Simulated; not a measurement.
## Nudged elastic band run: H4O3Si

input.yaml

```yaml
crystal:
  periodic: [false, false, false]
  atoms:
    - { symbol: Si, position_ang: [-0.044707, -0.115372, 0.402604] }
    - { symbol: H, position_ang: [0.104505, 0.1294, 1.869048] }
    - { symbol: O, position_ang: [1.393278, -0.663302, -0.264655] }
    - { symbol: H, position_ang: [2.192739, -0.189514, 0.02253] }
    - { symbol: O, position_ang: [-0.583969, 1.344326, -0.193481] }
    - { symbol: H, position_ang: [-0.93506, 1.296676, -1.100866] }
    - { symbol: O, position_ang: [-1.153993, -1.295565, 0.001775] }
    - { symbol: H, position_ang: [-0.743095, -2.155148, -0.197655] }
basis:
  gaussian: { orbitals: def2-SVP }
hamiltonian:
  xc: pbe
  dispersion: d4
neb:
  order_check: false
  images: 9
  f_tol: 0.2
  max_iterations: 60
  final_atoms:
    - { symbol: Si, position_ang: [-0.92670738, 0.10107292, 0.65715941] }
    - { symbol: H, position_ang: [1.65064846, -0.34575195, 1.5431381] }
    - { symbol: O, position_ang: [1.38600312, 0.06475743, 0.69576131] }
    - { symbol: H, position_ang: [1.22667529, -0.70342285, 0.09059131] }
    - { symbol: O, position_ang: [-0.97118303, 1.37239052, -0.44798491] }
    - { symbol: H, position_ang: [-0.6997257, 1.11633484, -1.35247188] }
    - { symbol: O, position_ang: [-0.55914231, -1.19291565, -0.47829772] }
    - { symbol: H, position_ang: [-0.87687045, -2.06096427, -0.16859562] }
  initial_path:
    images:
      - { positions_ang: [[-0.044707, -0.115372, 0.402604], [0.104505, 0.1294, 1.869048], [1.393278, -0.663302, -0.264655], [2.192739, -0.189514, 0.02253], [-0.583969, 1.344326, -0.193481], [-0.93506, 1.296676, -1.100866], [-1.153993, -1.295565, 0.001775], [-0.743095, -2.155148, -0.197655]] }
      - { positions_ang: [[-0.03551736, -0.09175994, 0.32373507], [0.24402717, 0.09192636, 1.78743029], [1.47674048, -0.53322768, -0.10794628], [2.18094189, -0.3432571, 0.09206229], [-0.62282449, 1.3544369, -0.25756488], [-1.09368214, 1.27168752, -1.03561139], [-1.07679905, -1.30530656, -0.12536158], [-0.8431885, -2.0929985, -0.13744351]] }
      - { positions_ang: [[-0.02632773, -0.06814787, 0.24486613], [0.38354935, 0.05445273, 1.70581258], [1.56020295, -0.40315335, 0.04876243], [2.16914479, -0.49700021, 0.16159458], [-0.66167999, 1.3645478, -0.32164875], [-1.25230428, 1.24669903, -0.97035679], [-0.99960511, -1.31504813, -0.25249817], [-0.94328199, -2.030849, -0.07723202]] }
      - { positions_ang: [[-0.01713809, -0.04453581, 0.1659972], [0.52307152, 0.01697909, 1.62419487], [1.64366543, -0.27307903, 0.20547115], [2.15734768, -0.65074331, 0.23112687], [-0.70053548, 1.3746587, -0.38573263], [-1.41092642, 1.22171055, -0.90510218], [-0.92241116, -1.32478969, -0.37963475], [-1.04337549, -1.9686995, -0.01702053]] }
      - { positions_ang: [[-0.00794845, -0.02092375, 0.08712827], [0.6625937, -0.02049455, 1.54257717], [1.72712791, -0.14300471, 0.36217987], [2.14555058, -0.80448641, 0.30065915], [-0.73939097, 1.3847696, -0.44981651], [-1.56954857, 1.19672207, -0.83984757], [-0.84521721, -1.33453125, -0.50677133], [-1.14346898, -1.90655, 0.04319096]] }
      - { positions_ang: [[0.00124119, 0.00268831, 0.00825934], [0.80211587, -0.05796819, 1.46095946], [1.81059038, -0.01293039, 0.51888858], [2.13375347, -0.95822951, 0.37019144], [-0.77824646, 1.3948805, -0.51390038], [-1.72817071, 1.17173358, -0.77459297], [-0.76802326, -1.34427282, -0.63390791], [-1.24356248, -1.8444005, 0.10340244]] }
      - { positions_ang: [[-0.18434853, 0.02236524, 0.13803935], [0.97182239, -0.11552494, 1.47739519], [1.72567293, 0.00260718, 0.55426313], [1.95233784, -0.90726818, 0.31427142], [-0.81683378, 1.39038251, -0.50071729], [-1.52248171, 1.16065383, -0.89016875], [-0.72624707, -1.31400138, -0.60278588], [-1.17022407, -1.88771325, 0.04900283]] }
      - { positions_ang: [[-0.36993824, 0.04204216, 0.26781937], [1.14152891, -0.17308169, 1.49383091], [1.64075548, 0.01814474, 0.58963767], [1.7709222, -0.85630685, 0.25835139], [-0.85542109, 1.38588451, -0.48753419], [-1.31679271, 1.14957409, -1.00574453], [-0.68447088, -1.28372995, -0.57166384], [-1.09688567, -1.93102601, -0.00539678]] }
      - { positions_ang: [[-0.55552795, 0.06171908, 0.39759938], [1.31123543, -0.23063844, 1.51026664], [1.55583803, 0.03368231, 0.62501222], [1.58950656, -0.80534552, 0.20243136], [-0.89400841, 1.38138651, -0.4743511], [-1.1111037, 1.13849434, -1.12132032], [-0.64269469, -1.25345851, -0.5405418], [-1.02354726, -1.97433876, -0.05979639]] }
      - { positions_ang: [[-0.74111767, 0.081396, 0.5273794], [1.48094194, -0.28819519, 1.52670237], [1.47092057, 0.04921987, 0.66038676], [1.40809093, -0.75438419, 0.14651134], [-0.93259572, 1.37688852, -0.461168], [-0.9054147, 1.12741459, -1.2368961], [-0.6009185, -1.22318708, -0.50941976], [-0.95020886, -2.01765151, -0.11419601]] }
      - { positions_ang: [[-0.92670738, 0.10107292, 0.65715941], [1.65064846, -0.34575195, 1.5431381], [1.38600312, 0.06475743, 0.69576131], [1.22667529, -0.70342285, 0.09059131], [-0.97118303, 1.37239052, -0.44798491], [-0.6997257, 1.11633484, -1.35247188], [-0.55914231, -1.19291565, -0.47829772], [-0.87687045, -2.06096427, -0.16859562]] }
```

Launched with:

```bash
$ dft run input.yaml --threads 1 --pin off --max-ram 2048MiB --backend cpu --events-out ev --progress --plain --runs-dir out
```

Output, in part (warnings, iteration lines, the closing report on the highest movable image, with atoms numbered from 0):

```
NEB end point (image 0): max|allowed force component| = 2.204e-2 eV/Å (the criterion of neb.relax_end_points is 4.000e-2)
NEB end point (image 10): max|allowed force component| = 2.429e-2 eV/Å (the criterion of neb.relax_end_points is 4.000e-2)
NEB iter   1: max|band force component| = 6.573e1 eV/Å  barrier→ = 11.0866 eV  barrier← = 9.1774 eV  Δτ_max = 0.2000 Å  (283 SCF iters)
NEB iter   2: max|band force component| = 1.210e1 eV/Å  barrier→ = 3.2330 eV  barrier← = 1.3238 eV  Δτ_max = 0.2000 Å  (290 SCF iters)
NEB iter   3: max|band force component| = 6.439e0 eV/Å  barrier→ = 3.0118 eV  barrier← = 1.1026 eV  Δτ_max = 0.1970 Å  (278 SCF iters)
NEB iter   4: max|band force component| = 2.631e0 eV/Å  barrier→ = 2.9502 eV  barrier← = 1.0410 eV  Δτ_max = 0.1962 Å  (260 SCF iters)
NEB iter   5: max|band force component| = 1.303e0 eV/Å  barrier→ = 2.9102 eV  barrier← = 1.0010 eV  Δτ_max = 0.1942 Å  (261 SCF iters)
NEB iter   6: max|band force component| = 1.423e0 eV/Å  barrier→ = 2.7482 eV  barrier← = 0.8391 eV  Δτ_max = 0.1011 Å  (283 SCF iters)
NEB iter   7: max|band force component| = 3.480e0 eV/Å  barrier→ = 2.8301 eV  barrier← = 0.9210 eV  Δτ_max = 0.0508 Å  (250 SCF iters)
NEB iter   8: max|band force component| = 1.909e0 eV/Å  barrier→ = 2.6681 eV  barrier← = 0.7589 eV  Δτ_max = 0.1021 Å  (252 SCF iters)
NEB iter   9: max|band force component| = 9.063e-1 eV/Å  barrier→ = 2.5778 eV  barrier← = 0.6686 eV  Δτ_max = 0.2000 Å  (256 SCF iters)
NEB iter  10: max|band force component| = 4.711e0 eV/Å  barrier→ = 2.9489 eV  barrier← = 1.0397 eV  Δτ_max = 0.0996 Å  (273 SCF iters)
NEB iter  11: max|band force component| = 9.449e-1 eV/Å  barrier→ = 2.8885 eV  barrier← = 0.9793 eV  Δτ_max = 0.2000 Å  (250 SCF iters)
NEB iter  12: max|band force component| = 7.799e-1 eV/Å  barrier→ = 2.8640 eV  barrier← = 0.9548 eV  Δτ_max = 0.1785 Å  (273 SCF iters)
NEB iter  13: max|band force component| = 5.142e0 eV/Å  barrier→ = 3.2176 eV  barrier← = 1.3084 eV  Δτ_max = 0.0929 Å  (255 SCF iters)
NEB iter  14: max|band force component| = 4.042e0 eV/Å  barrier→ = 2.8158 eV  barrier← = 0.9066 eV  Δτ_max = 0.1895 Å  (249 SCF iters)
NEB iter  15: max|band force component| = 9.463e0 eV/Å  barrier→ = 2.8887 eV  barrier← = 0.9795 eV  Δτ_max = 0.0933 Å  (260 SCF iters)
NEB iter  16: max|band force component| = 2.042e0 eV/Å  barrier→ = 2.3244 eV  barrier← = 0.4152 eV  Δτ_max = 0.1895 Å  (252 SCF iters)
NEB iter  17: max|band force component| = 5.869e-1 eV/Å  barrier→ = 2.3647 eV  barrier← = 0.4555 eV  Δτ_max = 0.2000 Å  (273 SCF iters)
NEB iter  18: max|band force component| = 8.201e-1 eV/Å  barrier→ = 2.2841 eV  barrier← = 0.3750 eV  Δτ_max = 0.0999 Å  (271 SCF iters)
NEB iter  19: max|band force component| = 4.323e-1 eV/Å  barrier→ = 2.2940 eV  barrier← = 0.3849 eV  CI = image 6  Δτ_max = 0.1970 Å  (253 SCF iters)
NEB iter  20: max|band force component| = 1.005e0 eV/Å  barrier→ = 2.3213 eV  barrier← = 0.4121 eV  CI = image 6  Δτ_max = 0.1998 Å  (262 SCF iters)
NEB iter  21: max|band force component| = 1.325e0 eV/Å  barrier→ = 2.4738 eV  barrier← = 0.5646 eV  CI = image 6  Δτ_max = 0.1930 Å  (248 SCF iters)
NEB iter  22: max|band force component| = 1.202e0 eV/Å  barrier→ = 2.7849 eV  barrier← = 0.8757 eV  CI = image 6  Δτ_max = 0.1850 Å  (272 SCF iters)
NEB iter  23: max|band force component| = 1.719e0 eV/Å  barrier→ = 2.9693 eV  barrier← = 1.0602 eV  CI = image 6  Δτ_max = 0.1999 Å  (251 SCF iters)
NEB iter  24: max|band force component| = 7.517e-1 eV/Å  barrier→ = 2.9215 eV  barrier← = 1.0123 eV  CI = image 6  Δτ_max = 0.1972 Å  (266 SCF iters)
NEB iter  25: max|band force component| = 9.866e-1 eV/Å  barrier→ = 2.9083 eV  barrier← = 0.9991 eV  CI = image 6  Δτ_max = 0.1002 Å  (257 SCF iters)
NEB iter  26: max|band force component| = 2.171e-1 eV/Å  barrier→ = 2.9383 eV  barrier← = 1.0292 eV  CI = image 6  Δτ_max = 0.2000 Å  (246 SCF iters)
NEB iter  27: max|band force component| = 1.586e-1 eV/Å  barrier→ = 2.9312 eV  barrier← = 1.0221 eV  CI = image 6  Δτ_max = 0.0000 Å  (487 SCF iters)
Total energy: -14066.63335352 eV, -516.9392410352 hartree
Atom 0 at    -0.448554    -0.091147     0.301627 Å, force     0.019863    -0.002737     0.061780 eV/Å
Atom 1 at     0.688075     0.025005     1.479151 Å, force    -0.082290     0.000000     0.037917 eV/Å
Atom 2 at     1.456115     0.097480     0.403515 Å, force     0.041301     0.020749    -0.071344 eV/Å
Atom 3 at     1.858039    -0.790664     0.264794 Å, force    -0.008079    -0.012891    -0.004704 eV/Å
Atom 4 at    -0.920176     1.021381    -0.862921 Å, force     0.015383    -0.005828     0.027775 eV/Å
Atom 5 at    -0.902636     1.937695    -0.533785 Å, force    -0.007304     0.007446    -0.001338 eV/Å
Atom 6 at    -0.589841    -1.551038    -0.523033 Å, force     0.042824    -0.064543    -0.125164 eV/Å
Atom 7 at    -0.911324    -2.297212     0.009953 Å, force    -0.021697     0.057803     0.075078 eV/Å
Dipole moment:     0.090125    -0.199714     0.347982 e Å
```

The forces met the threshold. The threshold of 0.2 eV/Å is loose, so the images may lie well off the minimum-energy path. The profile has 3 maxima (images 2, 6, 9) with wells between them (images 3, 8): this band takes more than one step, which may be the mechanism or a detour left from its start path. Neighbouring images differ by up to 2.8 eV, so the band resolves the path poorly. The order of the stationary point at the top wasn't checked. The orbitals stay closed-shell, which can raise the energy where a bond breaks towards radicals; this wasn't checked here.

Final band (atoms are numbered from 1 in the order of the input):

```tsv
image	path coordinate (Å)	energy (eV)	Si1–H2 (Å)	Si1–O3 (Å)	H2–O3 (Å)
0	0.00	0.00	1.49	1.68	2.62
1	1.22	0.11	1.51	1.67	2.59
2	2.43	0.11	1.50	1.66	2.63
3	3.65	0.00	1.50	1.67	2.51
4	4.86	0.02	1.49	1.68	2.59
5	6.08	0.15	1.50	1.67	2.51
6	7.29	2.93	1.64	1.92	1.32
7	8.08	2.02	2.41	2.25	0.98
8	8.87	1.98	2.72	2.26	0.98
9	9.66	2.09	2.61	2.17	0.98
10	10.45	1.91	2.76	2.31	0.98
```

The run took 6.4 min on 1 thread of Arm Neoverse V2, with other jobs on the host, peak memory 0.14 GiB.
